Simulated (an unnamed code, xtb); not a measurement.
Ligand exchange: SiH2Cl2 + SiH3(GeH3) → SiH2(SiH3)Cl + GeH3Cl

Species: SiH2Cl2 (dichlorosilane (DCS)) `Cl[SiH2]Cl`, singlet; SiH3(GeH3), singlet; SiH2(SiH3)Cl, singlet; GeH3Cl (chlorogermane) `[Cl][GeH3]`, singlet. The partners trade Cl for SiH3: Si–Cl and Ge–SiH3 bonds give way to Si–SiH3 and Ge–Cl.

Shapes, held fixed at every level: PBE0-D4/def2-TZVP. Programs: unnamed code, xtb 6.7.1. The zero-point and thermal change to 298 K, harmonic and unscaled (PBE0-D4/def2-TZVP), is -0.3 kJ/mol.

Estimate ΔH(298 K) of this reaction.

The highest level, CCSD(T)/def2-TZVPP, gives ΔH(298 K) = +44.3 kJ/mol; the levels span +40.5 to +120.3. GFN0-xTB strays far from the other rows. The column of differences is taken from that level and isn't an error. No measured value is set beside it here. Relativity is left out for Ge. Outer-core shells of Ge are correlated in most correlated rows, in sets that cover them unevenly. Core time is wall time times threads, on shared x86 and Arm servers, and rough.

```csv
level,kind,ΔH(298 K) (kJ/mol),less CCSD(T)/def2-TZVPP,core time (sum over the molecules)
GFN0-xTB,semi-empirical,+120.3,+76.0,–
SPW92/def2-TZVPP,LDA,+47.9,+3.6,7 s
r2SCAN0-D4/def2-TZVPP,global hybrid,+45.5,+1.2,22 s
wB97X-V/def2-TZVPP,range-separated hybrid,+41.2,-3.1,37 s
B2PLYP/def2-TZVPP,double hybrid,+44.2,-0.1,21 s
MP2/def2-SVP,perturbation theory,+44.6,+0.3,–
CCSD(T)/def2-SVP,coupled cluster or CI,+40.9,-3.4,6.6 s
CCSD/def2-SVP,coupled cluster or CI,+40.5,-3.8,–
CCSD(T)/def2-TZVPP,coupled cluster or CI,+44.3,0.0,89 s
```

Cost: on various Intel Xeon processors (where recorded), PBE0-D4/def2-TZVP vibrational analysis in the unnamed code (4 runs, 5 to 8 atoms), 14 to 69 s each on 2 threads. Each time covers all that its run computed. Some hosts were shared, and the unnamed code was a development build.
